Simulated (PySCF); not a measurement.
Order these species by their calculated properties.

Species are written as SMILES; each is one conformer at its optimised geometry, gas phase, non-relativistic unless stated; the electronic structure was computed with PySCF and density fitting.

The conformers computed, where there is a choice (atom-mapped SMILES and torsion angles):
- `[N:1]#[C:2][CH:3]([C:4]#[N:5])[CH:6]1[CH2:7][CH2:8]1`: C2–C3–C6–C7 -85°
- `[F:1][c:2]1[n:3][n:4][s:5][c:6]1[C:7]([F:8])([F:9])[F:10]`: S5–C6–C7–F8 -119°
- `[CH:1]#[C:2][CH2:3][n:4]1[cH:5][cH:6][n:7][cH:8]1`: C2–C3–N4–C5 -87°

Question: Rank by HOMO–LUMO gap, lowest first (CAM-B3LYP/def2-SVPD at GFN2-xTB geometries).
A. `N#CO` (CHNO)
B. `CC#CC=S` (C4H4S)
C. `C1=CSC=C1` (C4H4S)
D. `N#CC(C#N)C1CC1` (C6H6N2)

Answer: B (6.16 eV), C (8.87 eV), A (10.55 eV), D (11.51 eV).

Question: Rank by static isotropic polarisability, lowest first (CAM-B3LYP/def2-SVPD at GFN2-xTB geometries).
A. `C(=S)C#CC` (C4H4S)
B. `Fc1nnsc1C(F)(F)F` (C3F4N2S)
C. `C=C` (C2H4)
D. `C1=CSC=C1` (C4H4S)
E. `N#CC(C#N)C1CC1` (C6H6N2)
F. `N#CO` (CHNO)

Answer: F (21.1 au), C (26.3 au), D (61.0 au), B (66.4 au), E (72.1 au), A (76.2 au).

Question: Rank by lowest singlet excitation, lowest first (TDDFT CAM-B3LYP/def2-SVPD at GFN2-xTB geometries).
A. `FC(F)(F)c1snnc1F` (C3F4N2S)
B. `c1ccsc1` (C4H4S)
C. `CC#CC=S` (C4H4S)
D. `N#CC(C#N)C1CC1` (C6H6N2)
E. `C(#N)O` (CHNO)

Answer: C (2.08 eV), A (4.04 eV), B (5.91 eV), E (6.99 eV), D (7.71 eV).

Question: Rank by smallest rotational constant, highest first (GFN2-xTB).
A. `CC#CC=S`
B. `C#CCn1ccnc1`
C. `C(#N)C(C#N)C1CC1`
D. `FC(F)(F)c1c(F)nns1`

Answer: A (1.463 GHz), B (1.308 GHz), C (1.151 GHz), D (0.752 GHz).

Question: By how much do the two ends of that ranking differ?

Answer: By 0.711 GHz, between `CC#CC=S` and `Fc1nnsc1C(F)(F)F`.

Question: Rank by dipole moment, highest first (CAM-B3LYP/def2-SVPD at GFN2-xTB geometries).
A. `N#CC(C#N)C1CC1` (C6H6N2)
B. `CC#CC=S` (C4H4S)
C. `C=C` (C2H4)
D. `c1(nnsc1C(F)(F)F)F` (C3F4N2S)

Answer: A (4.87 D), B (3.57 D), D (1.78 D), C (0.00 D).

Question: Rank by electronic spatial extent ⟨r²⟩ about the centre of nuclear charge, highest first (CAM-B3LYP/def2-SVPD at GFN2-xTB geometries).
A. `N#CC(C#N)C1CC1` (C6H6N2)
B. `C=C` (C2H4)
C. `N#CO` (CHNO)
D. `c1ccsc1` (C4H4S)
E. `CC#CC=S` (C4H4S)
F. `Fc1nnsc1C(F)(F)F` (C3F4N2S)

Answer: F (1384 bohr²), A (991 bohr²), E (775 bohr²), D (398 bohr²), C (127 bohr²), B (82 bohr²).

Question: By how much do the two ends of that ranking differ?

Answer: By 1302 bohr², between `Fc1nnsc1C(F)(F)F` and `C=C` (ethene).

Wall-clock times: TDDFT CAM-B3LYP/def2-SVPD (6 runs, 4 to 14 atoms), 1.6 to 63 s each; TDDFT B3LYP/def2-SVPD (14 atoms), 62 s. They ran on one thread of Arm Neoverse N1 or Arm Neoverse V1 (where recorded). The times give a sense of scale, and aren't a controlled comparison. Some hosts were shared, so the times are rough.
